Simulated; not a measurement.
Reactions of H3PTe, SMILES `P[TeH]`.

Isolated molecules relaxed with PBE0-D4/def2-TZVP; ΔE leaves out vibrations. CBS: MP2 limit from def2 TZ/QZ plus the TZ coupled-cluster correction, frozen cores. This one scheme is used for every species. DFT in def2-TZVPP. B3LYP here is the variant with VWN-RPA as its local correlation; programs differ in this. def2 core potentials past Kr. For As, Se, Te outer-core shells are correlated without core-valence functions, which leaves a few kJ/mol of doubt a bond. Scalar relativity is left out up to krypton. One conformer a species, not always the lowest.

| reaction | CCSD(T)/CBS(def2) (kJ/mol) |
| --- | --- |
| `P[TeH]` + `[CH3][AlH2]` → `[CH3][AlH][TeH]` + PH₃ | -101 |
| `P[TeH]` + `[NH2][AlH][SiH3]` → `[NH2][AlH][SiH2][TeH]` + PH₃ | -38 |
| `P[TeH]` + `[SeH][SiH2][SeH]` → `P[Se][SiH2][SeH]` + H₂Te | 15 |
| `P[TeH]` + `FC1C=N1` → `FC1N=C1[TeH]` + PH₃ | 41 |
| `P[TeH]` + `O[AsH2]` → `PO[AsH2]` + H₂Te | ? |
| `P[TeH]` + `C[CH2][AlH2]` → `[AlH2][CH2]C[TeH]` + PH₃ | 59 |
| `P[TeH]` + `C[SiH2]O` → `C[SiH2]OP` + H₂Te | ? |
| `P[TeH]` + `O[SiH2]F` → `F[SiH2]OP` + H₂Te | 50 |
| `P[TeH]` + `N=C=O` → `O=C=NP` + H₂Te | 46 |
| `P[TeH]` + `N[AsH2]` → `N[AsH][TeH]` + PH₃ | ? |

Q: Fill in the missing values. (Best estimate.)

A: Computed: `P[TeH]` + `O[AsH2]` → `PO[AsH2]` + H₂Te: +49.6 kJ/mol; `P[TeH]` + `C[SiH2]O` → `C[SiH2]OP` + H₂Te: +45.1 kJ/mol; `P[TeH]` + `N[AsH2]` → `N[AsH][TeH]` + PH₃: -34.8 kJ/mol.

Largest T1 diagnostic: 0.018, for `N=C=O`.

Wall-clock times of runs on species here (3 to 11 atoms): PBE0-D4/def2-TZVPP single point (23 runs), 0.25 to 19 s each; PBE0-D4/def2-TZVP relaxation (23 runs), 1.4 s to 3.4 min each; CCSD(T)/def2-TZVPP single point (23 runs), 0.75 s to 7 min each; PBE0-D4/def2-TZVP vibrational analysis (21 runs), 1.5 s to 7.7 min each. They ran on 2 to 4 threads of various AMD EPYC, Arm Neoverse and Intel Xeon processors (where recorded). Some hosts were shared with other jobs. The program was a development build.
